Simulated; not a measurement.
Results of a calculation; reference values are marked as such.
All-electron atom: Zn in [Ar] 3d10 4s2. Level of theory: scalar-relativistic Kohn-Sham, exchange-only LDA, spin-polarised, spherical densities, point nucleus (a radial shooting solver on a logarithmic mesh with Libxc functionals).

X-ray form factor f0, the Fourier transform of the density (f0(0) = 30):

| sin(theta)/lambda (1/angstrom) | f0 (electrons) |
|---|---|
| 0.05 | 29.410 |
| 0.1 | 27.929 |
| 0.15 | 26.075 |
| 0.2 | 24.170 |
| 0.25 | 22.323 |
| 0.3 | 20.559 |
| 0.4 | 17.311 |
| 0.5 | 14.519 |
| 0.6 | 12.244 |
| 0.8 | 9.147 |
| 1 | 7.441 |
| 1.25 | 6.267 |
| 1.5 | 5.458 |
| 2 | 4.048 |

The calculation behind this took 0.19 s (wall time) on one thread (processor not recorded).
